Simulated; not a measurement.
The numbers below are computed, except where a source is named.
The curium ion Cm50+, 46 electrons, occupied as [Kr] 4d10 (the NIST ground configuration). Code: a radial shooting solver on a logarithmic mesh with Libxc functionals. Model: scalar-relativistic Kohn-Sham, PBE, spin-polarised, spherical densities, finite nucleus; Fermi nuclear charge, rms radius 5.8153 fm.

Normalised radial functions P(r) = r R(r), r in bohr:

r,3d,4p,4d
0.0007472,0.0001,0.0091,0.0000
0.0009499,0.0001,0.0133,0.0001
0.001198,0.0002,0.0192,0.0001
0.001523,0.0004,0.0280,0.0003
0.001936,0.0007,0.0408,0.0005
0.002461,0.0014,0.0593,0.0009
0.003129,0.0026,0.0857,0.0017
0.003977,0.0048,0.1233,0.0031
0.005016,0.0088,0.1739,0.0057
0.006377,0.0165,0.2451,0.0106
0.008106,0.0304,0.3397,0.0196
0.01031,0.0557,0.4603,0.0359
0.0131,0.1005,0.6042,0.0647
0.01665,0.1780,0.7590,0.1142
0.02117,0.3075,0.8958,0.1963
0.0267,0.5055,0.9636,0.3203
0.03394,0.8115,0.8978,0.5077
0.04315,1.2358,0.6211,0.7570
0.05485,1.7617,0.1020,1.0399
0.06973,2.3131,-0.5798,1.2751
0.08864,2.7426,-1.1786,1.3194
0.1118,2.8683,-1.3305,1.0205
0.1421,2.5775,-0.7642,0.2710
0.1807,1.9103,0.4389,-0.7878
0.2297,1.1159,1.6697,-1.7388
0.292,0.4850,2.1786,-2.0963
0.3712,0.1455,1.7508,-1.7114
0.4681,0.0292,0.9358,-0.9786
0.595,0.0031,0.3057,-0.3587
0.7564,0.0002,0.0563,-0.0775
0.9616,0.0000,0.0051,-0.0086

3d: eigenvalue -6447.6 eV, 0 radial nodes, <r> = 0.130 bohr, 90 % of the charge inside 0.200 bohr. 4p: eigenvalue -3360.1 eV, 2 radial nodes at r = 0.0570, 0.167 bohr, <r> = 0.299 bohr, 90 % of the charge inside 0.427 bohr. 4d: eigenvalue -2972.6 eV, 1 radial node at r = 0.152 bohr, <r> = 0.299 bohr, 90 % of the charge inside 0.436 bohr.

Run time: the calculation behind this took 0.2 s of wall time on one thread (processor not recorded).
